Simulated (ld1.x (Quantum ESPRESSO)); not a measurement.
How hard is this tantalum TM potential?

- Element: Ta
- Generator: ld1.x (Quantum ESPRESSO) 7.5
- Type: norm-conserving Troullier–Martins (Kleinman–Bylander form)
- Functional: revPBE
- Relativity: scalar-relativistic
- Frozen core: [Kr] 4d10 4f14
- Valence charge: 13
- Reference configuration: 5s2 5p6 5d4 6s1 6p0
- Partial waves: 5s (bound): rc 1.40 bohr; 5p (bound): rc 2.25 bohr; 5d (bound): rc 2.60 bohr
- Local potential: all-electron potential smoothed inside 1.50 bohr (lloc = -1)
- Core correction: a·sin(br)/r model core inside 0.75 bohr

Occupied shells without a wave of their own: 6s. They enter only through the test configuration that unscreens the potential, and ld1.x also counts them in the model core charge.

The pseudo-atom Hamiltonian at the reference potential is diagonalised in spherical Bessel functions j_l(qr) that vanish at 20 bohr, with q² up to the cutoff. All-electron valence levels (Ry): 5s -5.2387, 6s -0.3598, 5p -2.7787, 6p -0.0869, 5d -0.1903.

**Question.** How do the lowest levels (Ry) of each channel move with the cutoff, and are there ghosts?

**Answer.**

| cutoff (Ry) | s #1 | s #2 | p #1 | p #2 | p #3 | d #1 | f #1 | f #2 | Σ f·Δε (mRy) |
| --- | --- | --- | --- | --- | --- | --- | --- | --- | --- |
| 8 | -4.7942 | -0.3358 | -2.2972 | -0.0618 | 0.0515 | -0.0383 | 0.0972 | 0.2155 | 4417.9 |
| 12 | -4.8179 | -0.3397 | -2.6534 | -0.0794 | 0.0446 | -0.1229 | 0.0972 | 0.2155 | 1891.3 |
| 18 | -4.9820 | -0.3466 | -2.7688 | -0.0881 | 0.0416 | -0.1804 | 0.0972 | 0.2155 | 634.0 |
| 30 | -5.1832 | -0.3611 | -2.7785 | -0.0900 | 0.0410 | -0.1902 | 0.0972 | 0.2155 | 119.6 |
| 40 | -5.2159 | -0.3634 | -2.7786 | -0.0901 | 0.0410 | -0.1902 | 0.0972 | 0.2155 | 50.8 |
| 50 | -5.2177 | -0.3639 | -2.7787 | -0.0901 | 0.0410 | -0.1902 | 0.0972 | 0.2155 | 46.2 |
| 60 | -5.2250 | -0.3653 | -2.7787 | -0.0901 | 0.0410 | -0.1903 | 0.0972 | 0.2155 | 30.0 |
| 80 | -5.2363 | -0.3674 | -2.7787 | -0.0901 | 0.0410 | -0.1903 | 0.0972 | 0.2155 | 5.4 |
| 110 | -5.2378 | -0.3676 | -2.7787 | -0.0901 | 0.0410 | -0.1903 | 0.0972 | 0.2155 | 2.1 |
| 140 | -5.2386 | -0.3678 | -2.7787 | -0.0901 | 0.0410 | -0.1903 | 0.0972 | 0.2155 | 0.3 |
| 180 | -5.2387 | -0.3678 | -2.7787 | -0.0901 | 0.0410 | -0.1903 | 0.0972 | 0.2155 | 0.1 |
| 400 | -5.2387 | -0.3678 | -2.7787 | -0.0901 | 0.0410 | -0.1903 | 0.0972 | 0.2155 | 0.0 |

Result: no extra level below or beside the all-electron valence levels (s, p, d, f tested); 10 mRy is reached at 80 Ry and 1 mRy at 140 Ry.

ld1.x takes every shell without a wave as core, so the model core holds the 6s electrons as well and exchange and correlation see them twice. This cancels in the reference configuration, but the file is broken for other ones, and its errors say nothing about a proper core correction. Its largest configuration-test error is -1053 meV.

Timing: the run behind this took 3.4 s of wall time on one thread (processor not recorded).
